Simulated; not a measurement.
Program: an electronic-structure code.

Input file:

```yaml
crystal:
  periodic: [false, false, false]
  atoms:
    - { symbol: Ti, position_ang: [0.247264, -0.505937, 0.087045] }
    - { symbol: "N", position_ang: [0.047961, -0.139477, 2.301524] }
    - { symbol: H, position_ang: [-0.938709, -0.079162, 2.586558] }
    - { symbol: H, position_ang: [0.493584, 0.744655, 2.580593] }
    - { symbol: "N", position_ang: [1.787005, 0.110214, -0.837139] }
    - { symbol: H, position_ang: [2.659547, -0.429104, -0.789336] }
    - { symbol: H, position_ang: [1.769067, 0.680983, -1.688786] }
    - { symbol: "N", position_ang: [-0.66456, 1.16414, -0.178283] }
    - { symbol: H, position_ang: [-1.683221, 1.288798, -0.215237] }
    - { symbol: H, position_ang: [-0.209257, 2.083163, -0.229224] }
    - { symbol: "N", position_ang: [-1.105488, -1.467919, -0.833746] }
    - { symbol: H, position_ang: [-1.585375, -1.136323, -1.677083] }
    - { symbol: H, position_ang: [-1.124082, -2.493737, -0.793425] }
    - { symbol: Br, position_ang: [1.398835, -2.613135, 1.017317] }
    - { symbol: H, position_ang: [0.49693, -0.921561, 2.804822] }
basis:
  gaussian: { orbitals: def2-SVP }
hamiltonian:
  xc: pbe
neb:
  order_check: false
  images: 5
  f_tol: 0.05
  max_iterations: 8
  optimiser: fire
  climbing: immediate
  final_atoms:
    - { symbol: H, position_ang: [0.3712842, -0.16374357, 2.88912492] }
    - { symbol: Br, position_ang: [0.53033754, -2.48477004, 1.30819613] }
    - { symbol: H, position_ang: [-0.57985387, -1.6759326, -2.91901495] }
    - { symbol: H, position_ang: [-1.7169034, -2.17294961, -1.78734288] }
    - { symbol: "N", position_ang: [-0.84889163, -1.64140274, -1.93090802] }
    - { symbol: H, position_ang: [-0.5426774, 0.90363476, 1.11068426] }
    - { symbol: H, position_ang: [-1.72858627, 0.98174013, -0.13206637] }
    - { symbol: "N", position_ang: [-0.83825318, 0.56574535, 0.15900406] }
    - { symbol: H, position_ang: [2.0115204, 0.77599135, -1.24091743] }
    - { symbol: H, position_ang: [2.4742514, -0.81596761, -1.51741732] }
    - { symbol: "N", position_ang: [1.70827657, -0.20219244, -1.21194014] }
    - { symbol: H, position_ang: [1.01058134, 1.3122063, 3.23869301] }
    - { symbol: H, position_ang: [-0.51188515, 0.94151628, 3.72920039] }
    - { symbol: "N", position_ang: [0.14364284, 0.84331624, 2.94162752] }
    - { symbol: Ti, position_ang: [0.10665761, -0.8815938, -0.50132319] }
  initial_path: idpp
```

Launched with:

```bash
$ dft run input.yaml --threads 4 --pin off --max-ram 5120MiB --backend cpu --events-out ev --progress --plain --runs-dir out
```

Question: What happens when this is run?

Answer: The input was rejected before any iteration.

```
Error: 4 input errors — fix all and re-run
  1. invalid value for `neb.final_atoms`: atom 0 is H but atom 0 of crystal.atoms is Ti — the final endpoint must list the same atoms in the same order
  2. invalid value for `neb.final_atoms`: atom 1 is Br but atom 1 of crystal.atoms is N — the final endpoint must list the same atoms in the same order
  3. invalid value for `neb.final_atoms`: atom 13 is N but atom 13 of crystal.atoms is Br — the final endpoint must list the same atoms in the same order
  4. invalid value for `neb.final_atoms`: atom 14 is Ti but atom 14 of crystal.atoms is H — the final endpoint must list the same atoms in the same order
```

The PBE/def2-SVP path search behind this (15 atoms in its input) lasted 0.02 s of wall time on 4 threads of Arm Neoverse V2. The host was shared, and the program was a development build.
